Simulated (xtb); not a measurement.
xtb input (GFN1-xTB):

```bash
xtb mol.xyz --gfn 1 --sp --chrg 0 --uhf 1
```
mol.xyz:
```
11

C      1.94648363    -0.21094909     0.05212896
C      0.59340743    -0.44803454    -0.30404180
O      0.24700570    -1.33937389    -1.08778195
C     -0.47635748     0.46391506     0.33099350
O     -0.14710893     1.33797494     1.09831740
C     -1.89632517     0.18760559    -0.06571630
H      2.71451270    -0.83692188    -0.37981553
H      2.20490600     0.57919755     0.74119285
H     -2.00287915     0.27036074    -1.14923705
H     -2.15917266    -0.84208561     0.18501585
H     -2.55979157     0.88541867     0.43837414
```

Output:

```
-----------------------------------------------------------
     |                   =====================                   |
     |                           x T B                           |
     |                   =====================                   |
     |                         S. Grimme                         |
     |          Mulliken Center for Theoretical Chemistry        |
     |                    University of Bonn                     |
      -----------------------------------------------------------

   xtb is free software: you can redistribute it and/or modify it under
   the terms of the GNU Lesser General Public License as published by
   the Free Software Foundation, either version 3 of the License, or
   (at your option) any later version.

   xtb is distributed in the hope that it will be useful,
   but WITHOUT ANY WARRANTY; without even the implied warranty of
   MERCHANTABILITY or FITNESS FOR A PARTICULAR PURPOSE.  See the
   GNU Lesser General Public License for more details.

   Cite this work as:
   * C. Bannwarth, E. Caldeweyher, S. Ehlert, A. Hansen, P. Pracht,
     J. Seibert, S. Spicher, S. Grimme, WIREs Comput. Mol. Sci., 2020, 11,
     e01493. DOI: 10.1002/wcms.1493

   for GFN2-xTB:
   * C. Bannwarth, S. Ehlert and S. Grimme., J. Chem. Theory Comput., 2019,
     15, 1652-1671. DOI: 10.1021/acs.jctc.8b01176
   for GFN1-xTB:
   * S. Grimme, C. Bannwarth, P. Shushkov, J. Chem. Theory Comput., 2017,
     13, 1989-2009. DOI: 10.1021/acs.jctc.7b00118
   for GFN0-xTB:
   * P. Pracht, E. Caldeweyher, S. Ehlert, S. Grimme, ChemRxiv, 2019, preprint.
     DOI: 10.26434/chemrxiv.8326202.v1
   for GFN-FF:
   * S. Spicher and S. Grimme, Angew. Chem. Int. Ed., 2020, 59, 15665-15673.
     DOI: 10.1002/anie.202004239

   for ALPB and GBSA implicit solvation:
   * S. Ehlert, M. Stahn, S. Spicher, S. Grimme, J. Chem. Theory Comput.,
     2021, 17, 4250-4261. DOI: 10.1021/acs.jctc.1c00471

   for ddCOSMO and CPCM-X implicit solvation:
   * M. Stahn, S. Ehlert, S. Grimme, J. Phys. Chem. A,
     2023, XX, XXXX-XXXX. DOI: 10.1021/acs.jpca.3c04382

   for DFT-D4:
   * E. Caldeweyher, C. Bannwarth and S. Grimme, J. Chem. Phys., 2017,
     147, 034112. DOI: 10.1063/1.4993215
   * E. Caldeweyher, S. Ehlert, A. Hansen, H. Neugebauer, S. Spicher,
     C. Bannwarth and S. Grimme, J. Chem. Phys., 2019, 150, 154122.
     DOI: 10.1063/1.5090222
   * E. Caldeweyher, J.-M. Mewes, S. Ehlert and S. Grimme, Phys. Chem. Chem. Phys.
     2020, 22, 8499-8512. DOI: 10.1039/D0CP00502A

   for sTDA-xTB:
   * S. Grimme and C. Bannwarth, J. Chem. Phys., 2016, 145, 054103.
     DOI: 10.1063/1.4959605

   in the mass-spec context:
   * V. Asgeirsson, C. Bauer and S. Grimme, Chem. Sci., 2017, 8, 4879.
[...]
 iterations                     ...        0 min,  0.006 sec ( 36.509%)
 molecular gradient             ...        0 min,  0.007 sec ( 40.764%)
 printout                       ...        0 min,  0.000 sec (  1.375%)

         :::::::::::::::::::::::::::::::::::::::::::::::::::::
         ::                     SUMMARY                     ::
         :::::::::::::::::::::::::::::::::::::::::::::::::::::
         :: total energy             -20.449532051300 Eh    ::
         :: gradient norm              0.025533698501 Eh/a0 ::
         :: HOMO-LUMO gap              2.875552188197 eV    ::
         ::.................................................::
         :: SCC energy               -20.655913944339 Eh    ::
         :: -> electrostatic           0.095128101068 Eh    ::
         :: repulsion energy           0.209898725049 Eh    ::
         :: dispersion energy         -0.003516832011 Eh    ::
         :: halogen bond corr.         0.000000000000 Eh    ::
         :: add. restraining           0.000000000000 Eh    ::
         :: total charge              -0.000000000000 e     ::
         :::::::::::::::::::::::::::::::::::::::::::::::::::::

           -------------------------------------------------
          |                Property Printout                |
           -------------------------------------------------

    * Orbital Energies and Occupations

         #    Occupation            Energy/Eh            Energy/eV
      -------------------------------------------------------------
         1        2.0000           -0.8171332             -22.2353
       ...           ...                  ...                  ...
         5        2.0000           -0.6632365             -18.0476
         6        2.0000           -0.6286600             -17.1067
         7        2.0000           -0.6193748             -16.8540
         8        2.0000           -0.6187859             -16.8380
         9        2.0000           -0.5930842             -16.1386
        10        2.0000           -0.5808302             -15.8052
        11        2.0000           -0.5679298             -15.4542
        12        2.0000           -0.5583331             -15.1930
        13        2.0000           -0.5425026             -14.7622
        14        2.0000           -0.5365312             -14.5998
        15        2.0000           -0.5114067             -13.9161
        16        1.8793           -0.4441600             -12.0862
        17        1.1207           -0.4403876             -11.9836 (HOMO)
        18                         -0.3347130              -9.1080 (LUMO)
        19                         -0.2224480              -6.0531
        20                         -0.1521257              -4.1396
        21                         -0.1386010              -3.7715
        22                         -0.0933515              -2.5402
        23                         -0.0866772              -2.3586
        24                         -0.0832980              -2.2667
        25                          0.0252006               0.6857
        26                          0.1399980               3.8095
        27                          0.2213114               6.0222
        28                          0.2286290               6.2213
       ...                                ...                  ...
        34                          0.7153507              19.4657
      -------------------------------------------------------------
                  HL-Gap            0.1056746 Eh            2.8756 eV
             Fermi-level           -0.4149121 Eh          -11.2903 eV

  Mulliken/CM5 charges         n(s)   n(p)   n(d)
     1C    -0.01363 -0.10860   1.107  2.907  0.000
     2C     0.33139  0.35951   1.048  2.620  0.000
     3O    -0.49031 -0.53659   1.744  4.746  0.000
     4C     0.38474  0.41144   1.085  2.530  0.000
     5O    -0.46640 -0.51651   1.733  4.733  0.000
     6C    -0.11113 -0.25180   1.019  3.092  0.000
     7H     0.07644  0.13174   0.924  0.000  0.000
     8H     0.07320  0.13056   0.927  0.000  0.000
     9H     0.07545  0.13003   0.925  0.000  0.000
    10H     0.07545  0.13003   0.925  0.000  0.000
    11H     0.06480  0.12019   0.935  0.000  0.000

Wiberg/Mayer (AO) data.
largest (>0.10) Wiberg bond orders for each atom

 ---------------------------------------------------------------------------
     #   Z sym  total        # sym  WBO       # sym  WBO       # sym  WBO
 ---------------------------------------------------------------------------
     1   6 C    3.463 --     2 C    1.298     8 H    0.981     7 H    0.978
                             3 O    0.155
     2   6 C    3.865 --     3 O    1.621     1 C    1.298     4 C    0.891
     3   8 O    1.864 --     2 C    1.621     1 C    0.155
     4   6 C    3.802 --     5 O    1.806     6 C    1.008     2 C    0.891
     5   8 O    1.997 --     4 C    1.806
     6   6 C    3.973 --     4 C    1.008    11 H    0.982     9 H    0.955
                            10 H    0.955
     7   1 H    0.999 --     1 C    0.978
     8   1 H    1.005 --     1 C    0.981
     9   1 H    1.000 --     6 C    0.955
    10   1 H    1.000 --     6 C    0.955
    11   1 H    1.000 --     6 C    0.982
 ---------------------------------------------------------------------------

Topologies differ in total number of bonds
Writing topology from bond orders to xtbtopo.mol

 dipole moment from electron density (au)
     X       Y       Z
   0.1076   0.0797   0.0790  total (Debye):    0.395

           -------------------------------------------------
          | TOTAL ENERGY              -20.449532051300 Eh   |
          | GRADIENT NORM               0.025533698501 Eh/α |
          | HOMO-LUMO GAP               2.875552188197 eV   |
           -------------------------------------------------

------------------------------------------------------------------------
------------------------------------------------------------------------
 total:
Note: The following floating-point exceptions are signalling: IEEE_DENORMAL
normal termination of xtb
 SCF:
```
